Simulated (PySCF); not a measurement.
## A series of derivatives of [SiH3]Oc1ccccc1

Parent skeleton `[SiH3:1][O:2][c:3]1[cH:4][cH:5][cH:6][cH:7][cH:8]1`; one hydrogen on atom 5 is replaced by X. Hydrogens on one atom are averaged.

No relativistic terms, one conformer, no solvent, averaged over atoms made equivalent by symmetry, fast rotation or ring inversion. Shieldings: GIAO PBE0/pcSseg-1; geometry: GFN2-xTB; PySCF 2.14.

Chemical shifts δ = σref − σ; $^{29}$Si (σ = 349.16 ppm), $^{13}$C (σ = 186.93 ppm), $^{1}$H (σ = 31.72 ppm) against TMS; $^{17}$O (σ = 336.08 ppm) against H2O, all at this level.

Parent (X = H): Si1 -44.5, O2 92.6, C3 162.3, C4 122.1, C5 135.1, C6 126.3, C7 135.1, C8 122.1, H(Si1) 5.15 ppm. Effects are Δδ = δ(X) − δ(H), positive for deshielding.

**Question.** Give Δδ (ppm) for X = COCH3, CH2SiH3, CH2NH2, F, CN, CH2F.

**Answer.** 
```csv
X,SMILES,Si1,O2,C3,C4,C5,C6,C7,C8,H(Si1)
COCH3,CC(=O)c1cccc(O[SiH3])c1,+2.9,+3.0,+0.6,-2.7,+7.3,+0.5,-0.1,+8.6,+0.04
CH2SiH3,[SiH3]Cc1cccc(O[SiH3])c1,-0.2,-0.5,+0.3,+2.2,+13.5,-0.7,-0.2,-7.2,-0.02
CH2NH2,NCc1cccc(O[SiH3])c1,+0.3,+0.4,+0.7,+1.7,+20.7,-1.3,+0.4,-5.7,+0.00
F,Fc1cccc(O[SiH3])c1,+2.0,+3.4,+1.2,-15.4,+38.4,-12.7,+1.3,-1.0,-0.01
CN,N#Cc1cccc(O[SiH3])c1,+3.3,+4.2,+0.3,+1.8,-16.8,+6.0,+1.3,+8.2,+0.03
CH2F,FCc1cccc(O[SiH3])c1,+1.4,+2.4,+0.9,-8.5,+11.1,-6.9,+0.3,+1.7,+0.02
```

**Question.** Which position responds most, and to which substituents?

**Answer.** C5: from -16.8 ppm with CN to +38.4 ppm with F.

Unscaled 17O shifts of doubly bonded oxygen tend to come out too high, by tens of ppm or more. Experimental scales use liquid or dissolved standards, which lie at an offset from isolated H2O (liquid H2O: subtract about 36 ppm).

Time and hardware: 7 timed runs behind this (PBE0/pcSseg-1 NMR shielding; inputs of 16 to 22 atoms) took 31 to 58 s of wall time each (median 43 s), on one thread of Arm Neoverse V1 (where recorded). Some hosts were shared with other jobs, which can slow a run.
